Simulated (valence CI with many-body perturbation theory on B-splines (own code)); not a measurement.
# Fl¹⁰⁹⁺: one-electron terms

Method: valence CI with perturbative core correlation (CI+MBPT): three valence electrons over a frozen Dirac-Fock core [He], radial functions for each j: 11 s, 11 p, 9 d, 7 f, 5 g, 2 h, 1 i, with the one-electron correlation potential Σ1, the two-electron term Σ2, the three-electron term Σ3, Breit, model QED; selected CI, second order for the rest (own B-spline code, finite nucleus).

The last digits are not significant, and no measured levels were compared; by estimate large intervals hold to a few tenths of a per cent, small ones and those within an open d or f shell to about a per cent. The start configuration was taken from a lighter ion of the sequence.

These are the spectroscopic orbitals of the CI (the correlating ones are not listed), shaped by the core and the other valence electrons. h is the expectation value of the core's Dirac-Fock operator, without the valence repulsion; Σ1 is computed up to l = 3 at one energy for each symmetry, that of its lowest orbital but kept below the first core excitation, so for empty shells it is not the orbital's own correlation shift; Breit and QED include the response of the core.

| Orbital | h (hartree) | Σ1 (cm⁻¹) | Breit (cm⁻¹) | QED (cm⁻¹) | ⟨r⟩ (bohr) |
| --- | --- | --- | --- | --- | --- |
| 2s1/2 | -2131.9 | -2659 | 651774 | 958138 | 0.03782 |
| 3s1/2 | -885.6 | -752 | 171249 | 266003 | 0.09373 |
| 4s1/2 | -474.47 | -299 | 64512 | 105159 | 0.1772 |
| 5s1/2 | -293.7 | -147 | 31249 | 51434 | 0.2878 |
| 2p1/2 | -2123.1 | -12030 | 1381110 | 258300 | 0.02898 |
| 3p1/2 | -883.63 | -3017 | 333009 | 52990 | 0.08523 |
| 4p1/2 | -473.75 | -1168 | 118242 | 19913 | 0.1688 |
| 5p1/2 | -293.36 | -567 | 56624 | 9561 | 0.2797 |
| 2p3/2 | -1642.1 | -2345 | 220265 | 180898 | 0.04182 |
| 3p3/2 | -740.37 | -632 | 68911 | 48427 | 0.1043 |
| 4p3/2 | -414.77 | -256 | 47003 | 19611 | 0.1947 |
| 5p3/2 | -263.84 | -128 | 23846 | 9805 | 0.3123 |
| 3d3/2 | -739.44 | -248 | 8640 | 5214 | 0.08670 |
| 4d3/2 | -414.37 | -115 | 4896 | 3478 | 0.1772 |
| 5d3/2 | -263.64 | -61.0 | 2169 | 2030 | 0.2950 |
| 3d5/2 | -710.18 | -154 | 2269 | 14797 | 0.09219 |
| 4d5/2 | -401.85 | -70.3 | 1316 | 7275 | 0.1840 |
| 5d5/2 | -257.21 | -37.1 | 670 | 3938 | 0.3032 |
| 4f5/2 | -401.8 | -15.2 | 46.2 | -1330 | 0.1570 |
| 5f5/2 | -257.19 | -9.0 | 38.9 | -593 | 0.2764 |
| 4f7/2 | -396.05 | -12.6 | 13.9 | 1463 | 0.1606 |
| 5f7/2 | -254.22 | -7.3 | 11.8 | 831 | 0.2806 |
| 5g7/2 | -254.22 |  | 0.2 | -478 | 0.2443 |
| 5g9/2 | -252.5 |  | 0.1 | 381 | 0.2470 |

Among the shells of the start configuration 2s2 2p1, Σ1 is largest in size for 2p1/2, where it is 0.0026 % of h.

Lowest root of each symmetry, sizes in configuration state functions:

| J | Parity | Roots | Reference | Variational | Second order | Change by selected CI (cm⁻¹) | Change by second order (cm⁻¹) |
| --- | --- | --- | --- | --- | --- | --- | --- |
| 1/2 | even | 16 | 50 | 9868 | 5280 | -55449 | 0 |
| 3/2 | even | 19 | 70 | 17547 | 13711 | -26610 | 0 |
| 5/2 | even | 14 | 66 | 19271 | 24322 | -27778 | -1 |
| 7/2 | even | 4 | 41 | 9090 | 14980 | -16731 | -2 |
| 9/2 | even | 2 | 23 | 6100 | 12112 | -16723 | -2 |
| 1/2 | odd | 15 | 48 | 9786 | 3893 | -48273 | 0 |
| 3/2 | odd | 21 | 72 | 18795 | 15361 | -30043 | 0 |
| 5/2 | odd | 12 | 62 | 18394 | 21359 | -23041 | -2 |
| 7/2 | odd | 5 | 43 | 9952 | 21451 | -19745 | -3 |
| 9/2 | odd | 1 | 20 | 4735 | 8378 | -16250 | -1 |
| 11/2 | odd | 1 | 8 | 4141 | 7037 | -16248 | -1 |

The calculation behind this took 1.8 min of wall time on one thread of Arm Neoverse V1. The host was shared with other jobs, which can slow a run.
